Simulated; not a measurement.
Values are calculated unless marked as measured or tabulated.
All-electron atom: Rf4.5+ in [Hg] 5f14 7s(up 0.5, down 0.5) 6p(up 2.25, down 2.25) (fractional occupations, a model configuration).

Code: a radial shooting solver on a logarithmic mesh with Libxc functionals. Model: scalar-relativistic Kohn-Sham, PBEsol, spin-polarised, spherical densities, finite nucleus; Fermi nuclear charge, rms radius 5.95 fm (estimated from 0.836 A^(1/3) + 0.57 fm).

Energy parts (Ry):
total: -76893.1837
kinetic: 96158.0418
electron-nucleus: -199560.1942
Hartree: 27673.4225
exchange-correlation: -1164.4537

Orbitals (lengths in bohr, moments of r in powers of bohr; <r^-3> diverges for s and p1/2; r(max) is where P^2 peaks):
orbital,occ.,eigenvalue (Ry),<r^-3>,r(max),<r^4>
1s,2,-11587.06,-,0.006355,9.873e-08
2s,2,-2280.138,-,0.03948,0.00001263
2p,6,-1797.921,81630,0.03521,0.00001338
3s,2,-600.3419,-,0.1130,0.0004451
3p,6,-470.0258,20800,0.1191,0.0005951
3d,10,-377.9093,2028,0.09803,0.0004698
4s,2,-166.3706,-,0.2503,0.008492
4p,6,-124.0387,5828,0.2740,0.01276
4d,10,-88.93613,529.7,0.2764,0.01557
4f,14,-54.35685,123.3,0.2349,0.01512
5s,2,-42.33958,-,0.5050,0.1324
5p,6,-28.57635,1560,0.5695,0.2310
5d,10,-16.30849,120.6,0.6318,0.4300
6s,2,-9.47513,-,1.042,2.827
6p,4.5,-6.11784,267.1,1.261,6.774
5f,14,-5.10671,16.83,0.7406,1.813
7s,1,-3.19057,-,2.307,61.73

The highest occupied level is 7s at -43.410 eV. The density falls to 0.001 e/bohr^3 at r = 3.58 bohr. Summed over all electrons, <r^2> = 45.00 bohr^2, which gives a Langevin (diamagnetic) susceptibility term of -35.6 x 10^-6 cm^3/mol.

The calculation behind this took 0.38 s of wall time on one thread (processor not recorded).
